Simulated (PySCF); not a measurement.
# NMR data sheet: C₇H₁₂O

| Property | Result |
| --- | --- |
| Formula | C7H12O |
| SMILES | C=CC(C)(C=C)OC |
| InChI | InChI=1S/C7H12O/c1-5-7(3,6-2)8-4/h5-6H,1-2H2,3-4H3 |
| Point group of the computed structure | C1 |
| Degrees of unsaturation | 2 |
| Carbon signals | 5 |
| Proton signals | 5 |

Mapped SMILES: `[CH2:1]=[CH:2][C:3]([CH3:4])([CH:5]=[CH2:6])[O:7][CH3:8]` (H(Xn): hydrogen on atom n). Ha(C1), Ha(C6) are cis to C3; Hb(C1), Hb(C6) are trans to C3.

[PySCF 2.14: PBE0/pcSseg-1 with gauge-including orbitals; geometry: GFN2-xTB; non-relativistic; rapidly exchanging positions averaged; gas phase; one conformer]

References, each an isolated molecule treated in the same way: TMS for ¹H, ¹³C; ¹⁷O vs H2O.

| carbon | δC, type | δH (multiplicity) | HMBC from (2–3 bonds) | span of the C tensor (ppm) |
| --- | --- | --- | --- | --- |
| C1/C6 | 121.6, CH2 | Ha(C1) 5.39 (m); Hb(C1) 5.52 (m) | H(C2)/H(C5) | 220 |
| C2/C5 | 155.9, CH | 6.41 (m) | H(C2)/H(C5), Hb(C1)/Hb(C6), Ha(C1)/Ha(C6), H(C4) | 224 |
| C3 | 84.0, C | – | H(C2)/H(C5), Hb(C1)/Hb(C6), Ha(C1)/Ha(C6), H(C8), H(C4) | 52 |
| C4 | 25.5, CH3 | 1.46 (s) | H(C2)/H(C5) | 32 |
| C8 | 53.0, CH3 | 3.48 (s) | – | 76 |

Other nuclei:
```
atoms  nucleus   environment  δ (ppm)  σ (ppm)
   O7      ¹⁷O  ether oxygen     59.0    277.1
```

1. Carbon types of the structure: 1 × C, 2 × CH, 2 × CH2, 2 × CH3, which accounts for all hydrogens.
2. δC 155.9: alkene CH; the olefinic region.
3. δC 121.6: terminal =CH2 carbon; an sp2 carbon of a C=C bond.
4. δC 84.0: allylic fully substituted sp3 carbon bonded to O; pulled downfield by the heteroatom.
5. δC 25.5: methyl carbon; saturated and bonded to C and H only.
6. δH 5.52, 5.39: hydrogen on a terminal =CH2 carbon; attached to an sp2 carbon and in the plane of the double bond.

Shifts are as computed. Against solution values, carbons near 30 ppm lie about +3 ppm off and those near 130 ppm about +5 ppm. Of 1211 compounds with measured shifts, 218 miss one by over three times the rms of a fit or turn the order of signals round; such compounds aren't used in these exercises. Experimental scales use liquid or dissolved standards, which lie at an offset from isolated H2O (liquid H2O: subtract about 36 ppm). Multiplicities follow the n + 1 count of equivalent neighbours, as no J values were calculated; m marks all less simple cases, F and P coupling included.

Time and hardware: the PBE0/pcSseg-1 NMR shielding run behind this (20 atoms in its input) took 32 s of wall time on one thread (processor not recorded).
